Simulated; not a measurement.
All-electron atom: Ts in [Rn] 5f14 6d10 7s2 7p5 (a chosen configuration; the ground configuration is not known).

Calculated with a radial shooting solver on a logarithmic mesh with Libxc functionals: Dirac Kohn-Sham, PBE, spin-unpolarised, spherical densities, point nucleus; open shells fill j = l - 1/2 first.

Energy parts (Ry):
| part | energy |
|---|---|
| total | -107680.1970 |
| kinetic | 170170.6318 |
| electron-nucleus | -313787.9054 |
| Hartree | 37492.6810 |
| exchange-correlation | -1555.6043 |

Orbitals (lengths in bohr, moments of r in powers of bohr; <r^-3> diverges for s and p1/2):
| orbital | occ. | eigenvalue (Ry) | <r^-3> | <1/r> | <r^2> | <r> |
|---|---|---|---|---|---|---|
| 1s1/2 | 2 | -16106.05 | - | 222.5 | 0.0001162 | 0.008827 |
| 2s1/2 | 2 | -3352.793 | - | 60.61 | 0.001642 | 0.03630 |
| 2p1/2 | 2 | -3246.407 | - | 59.92 | 0.001042 | 0.02787 |
| 2p3/2 | 4 | -2203.969 | 88000 | 30.31 | 0.002199 | 0.04239 |
| 3s1/2 | 2 | -907.2424 | - | 20.58 | 0.01106 | 0.09745 |
| 3p1/2 | 2 | -861.5059 | - | 20.30 | 0.009656 | 0.09003 |
| 3p3/2 | 4 | -606.9941 | 24470 | 12.43 | 0.01570 | 0.1159 |
| 3d3/2 | 4 | -546.6807 | 4446 | 12.32 | 0.01142 | 0.09854 |
| 3d5/2 | 6 | -506.4717 | 2834 | 11.32 | 0.01291 | 0.1053 |
| 4s1/2 | 2 | -265.6522 | - | 8.579 | 0.04990 | 0.2096 |
| 4p1/2 | 2 | -244.2481 | - | 8.397 | 0.04844 | 0.2056 |
| 4p3/2 | 4 | -170.6185 | 7329 | 5.744 | 0.07240 | 0.2523 |
| 4d3/2 | 4 | -140.9671 | 1314 | 5.576 | 0.06815 | 0.2431 |
| 4d5/2 | 6 | -129.8807 | 804.5 | 5.216 | 0.07469 | 0.2549 |
| 4f5/2 | 6 | -91.11530 | 222.0 | 5.009 | 0.06295 | 0.2338 |
| 4f7/2 | 8 | -87.80654 | 199.0 | 4.875 | 0.06578 | 0.2393 |
| 5s1/2 | 2 | -72.67993 | - | 3.933 | 0.1902 | 0.4120 |
| 5p1/2 | 2 | -63.16232 | - | 3.792 | 0.1970 | 0.4183 |
| 5p3/2 | 4 | -41.39133 | 2163 | 2.772 | 0.2889 | 0.5074 |
| 5d3/2 | 4 | -28.61450 | 356.2 | 2.576 | 0.3193 | 0.5310 |
| 5d5/2 | 6 | -25.68670 | 213.4 | 2.426 | 0.3496 | 0.5558 |
| 5f5/2 | 6 | -10.39103 | 46.42 | 2.091 | 0.4443 | 0.6204 |
| 5f7/2 | 8 | -9.72035 | 40.97 | 2.036 | 0.4651 | 0.6348 |
| 6s1/2 | 2 | -15.15536 | - | 1.783 | 0.7456 | 0.8185 |
| 6p1/2 | 2 | -11.56437 | - | 1.659 | 0.8369 | 0.8657 |
| 6p3/2 | 4 | -6.47478 | 476.3 | 1.228 | 1.308 | 1.082 |
| 6d3/2 | 4 | -2.44854 | 57.37 | 0.9968 | 1.952 | 1.312 |
| 6d5/2 | 6 | -1.99262 | 32.52 | 0.9274 | 2.227 | 1.399 |
| 7s1/2 | 2 | -1.77369 | - | 0.7074 | 3.918 | 1.870 |
| 7p1/2 | 2 | -0.89672 | - | 0.5901 | 5.554 | 2.212 |
| 7p3/2 | 3 | -0.33249 | 41.80 | 0.3951 | 11.76 | 3.194 |

The highest occupied level is 7p3/2 at -4.524 eV. Summed over all electrons, <r^2> = 97.84 bohr^2, which gives a Langevin (diamagnetic) susceptibility term of -77.5 x 10^-6 cm^3/mol. The density falls to 0.001 e/bohr^3 at r = 4.89 bohr.

Time and hardware: the run behind this took 0.34 s of wall time on one thread (processor not recorded).
